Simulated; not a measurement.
Values are calculated unless marked as measured or tabulated.
Species: W+. Configuration: [Xe] 4f14 5d3 6s1 7s1 (not the ground configuration).

Level of theory: Dirac Kohn-Sham, LDA (Slater exchange, VWN5 correlation), spin-unpolarised, spherical densities, finite nucleus; open shells fill j = l - 1/2 first; Fermi nuclear charge, rms radius 5.3658 fm (a radial shooting solver on a logarithmic mesh with Libxc functionals).

Energy parts (eV):
total: -439552.49
kinetic: 494861.14
electron-nucleus: -1096952.14
Hartree: 171112.25
exchange-correlation: -8573.75

Orbitals (lengths in bohr, moments of r in powers of bohr; <r^-3> diverges for s and p1/2; r(max) is where P^2 peaks):
orbital  occ.  eigenvalue (eV)  <r^-3>   <1/r>      <r^2>   r(max)
1s1/2       2        -69327.61       -   86.97  0.0004638  0.01147
2s1/2       2        -11971.45       -   21.17   0.007072  0.06592
2p1/2       2        -11455.26       -   21.15   0.005045  0.04897
2p3/2       4        -10104.08   16310   17.76   0.006246  0.05581
3s1/2       2        -2767.322       -   7.767    0.04622   0.1857
3p1/2       2        -2536.222       -   7.688    0.04237   0.1738
3p3/2       4        -2244.131    3688   6.813    0.04897   0.1879
3d3/2       4        -1852.469   638.2   6.709    0.03794   0.1470
3d5/2       6        -1788.887   542.8   6.503    0.03975   0.1509
4s1/2       2        -581.3774       -   3.268     0.2287   0.4212
4p1/2       2        -485.4431       -   3.160     0.2357   0.4208
4p3/2       4        -417.5145   857.4   2.853     0.2714   0.4506
4d3/2       4        -259.3663   130.0   2.639     0.2958   0.4471
4d5/2       6        -246.8480   108.2   2.565     0.3093   0.4565
4f5/2       6         -48.7571   19.67   2.102     0.4551   0.4254
4f7/2       8         -46.5141   18.73   2.071     0.4705   0.4304
5s1/2       2         -93.1538       -   1.268      1.276   0.9624
5p1/2       2         -64.5307       -   1.140      1.554    1.031
5p3/2       4         -54.5095   124.2   1.032      1.836    1.115
5d3/2       3         -17.9129   9.489  0.7176      3.836    1.435
5d5/2       0         -17.0273   7.687  0.6942      4.080    1.478
6s1/2       1         -16.2596       -  0.4607      8.621    2.453
6p1/2       0         -10.6652       -  0.3775      12.82    2.907
6p3/2       0          -9.5807   13.60  0.3469      15.06    3.154
6d3/2       0          -4.1584  0.7878  0.2059      41.91    5.494
6d5/2       0          -4.0833  0.6678  0.2027      43.28    5.606
7s1/2       1          -5.2152       -  0.1968      45.66    6.059

The highest occupied level is 7s1/2 at -5.215 eV. The configuration is held as typed, so some empty levels lie below it. Summed over all electrons, <r^2> = 91.15 bohr^2, which gives a Langevin (diamagnetic) susceptibility term of -72.2 x 10^-6 cm^3/mol. The density falls to 0.001 e/bohr^3 at r = 4.24 bohr. The electron density at the nucleus is 1.419e+06 e/bohr^3.

The run behind this took 0.26 s (wall time) on one thread (processor not recorded).
